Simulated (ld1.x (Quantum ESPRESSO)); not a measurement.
## Tm: PAW pseudisation with PBEsol, scalar-relativistic reference atom.

Tm, PAW, made with ld1.x (Quantum ESPRESSO) 7.5 (PBEsol, scalar-relativistic). Core [Kr] 4d10, reference 4f12 5s2 5p6 5d0 6s0 6p0 (charge +3). Waves: 5s (bound): rcut 1.55, rcutus 1.70 bohr; 6s (bound, empty): rcut 1.55, rcutus 1.70 bohr; 5p (bound): rcut 2.35, rcutus 2.55 bohr; 6p (bound, empty): rcut 2.35, rcutus 2.55 bohr; 5d (bound, empty): rcut 2.10, rcutus 2.65 bohr; 5d channel at -0.05 Ry: rcut 2.10, rcutus 2.65 bohr; 4f (bound): rcut 1.15, rcutus 1.45 bohr; 4f channel at -1.5 Ry: rcut 1.15, rcutus 1.45 bohr. Local part: all-electron potential smoothed inside 1.55 bohr (lloc = -1). Core correction: Bessel-smoothed model core, default radius (core density twice the valence density). Augmentation charge: BESSEL, radius 1.00 bohr.

All-electron outer shells of the reference configuration (PBEsol, scalar-relativistic, ld1.x):

| shell | level (eV) | outermost node (bohr) | outermost maximum (bohr) |
| --- | --- | --- | --- |
| 4p | -359.74 | 0.26 | 0.49 |
| 4d | -205.07 | 0.24 | 0.50 |
| 5s | -83.93 | 0.59 | 1.08 |
| 5p | -56.29 | 0.63 | 1.23 |
| 4f | -35.79 | – | 0.49 |
| 5d | -24.98 | 0.71 | 1.68 |
| 6s | -23.76 | 1.43 | 2.69 |
| 6p | -17.70 | 1.68 | 3.25 |

**Question.** Does the generator finish with these settings?

**Answer.** Yes, a potential is produced and its reference levels are reproduced.

**Question.** Is the overlap operator S = 1 + Σ q|β⟩⟨β| positive definite (Bessel basis up to 400 Ry)?

**Answer.** No: its lowest eigenvalue is -0.634, in the d channel, so the generalised eigenproblem breaks down once the basis is large enough.

Test run stopped at test 1 of 7 (negative rho).

The ghost test of this file was not conclusive. Its overlap operator is not positive definite in a basis up to 400 Ry (lowest eigenvalue p -0.29, d -0.63), so the file is unfit for use: the generalised eigenproblem breaks down once the basis is large enough, and its test numbers describe a broken file.

The calculation behind this needed 1.1 s of wall time on one thread (processor not recorded).
